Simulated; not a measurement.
Species: Mc. Configuration: [Rn] 5f14 6d10 7s2 7p3 (a chosen configuration; the ground configuration is not known). All-electron calculation, scalar-relativistic Kohn-Sham, BLYP, spin-polarised, spherical densities, finite nucleus; open shells are filled with parallel spins first (spin-orbit coupling, left out, can overturn this in heavy ions); Fermi nuclear charge, rms radius 6.1 fm (estimated from 0.836 A^(1/3) + 0.57 fm). Program: a radial shooting solver on a logarithmic mesh with Libxc functionals.

Normalised radial functions P(r) = r R(r), r in bohr:

r         6d down    7s up
0.002579   0.0004   0.0832
0.003552   0.0010   0.0800
0.004892   0.0022   0.0674
0.006791   0.0049   0.0412
0.009352   0.0106   0.0011
0.01288    0.0224  -0.0496
0.01788    0.0461  -0.0980
0.02462    0.0872  -0.1145
0.0339     0.1493  -0.0698
0.04707    0.2220   0.0427
0.06481    0.2547   0.1480
0.08926    0.1714   0.1207
0.1239    -0.0710  -0.0813
0.1706    -0.3139  -0.2154
0.235     -0.2564  -0.0148
0.3262     0.1880   0.2840
0.4492     0.4985   0.0997
0.6186     0.1659  -0.3638
0.852     -0.5468  -0.3067
1.183     -0.9540   0.3366
1.629     -0.8105   0.7970
2.243     -0.4416   0.7302
3.114     -0.1561   0.3867
4.288     -0.0360   0.1245
5.905     -0.0047   0.0219
8.197     -0.0003   0.0017
11.29     0.0000   0.0000

6d down: eigenvalue -21.145 eV, 3 radial nodes at r = 0.114, 0.289, 0.669 bohr, <r> = 1.46 bohr, 90 % of the charge inside 2.16 bohr. 7s up: eigenvalue -18.504 eV, 6 radial nodes at r = 0.00943, 0.0422, 0.111, 0.238, 0.480, 1.01 bohr, <r> = 2.07 bohr, 90 % of the charge inside 2.99 bohr.

Timing: the run behind this took 0.4 s (wall time) on one thread of Arm Neoverse V2. The host was shared with other jobs, which can slow a run.
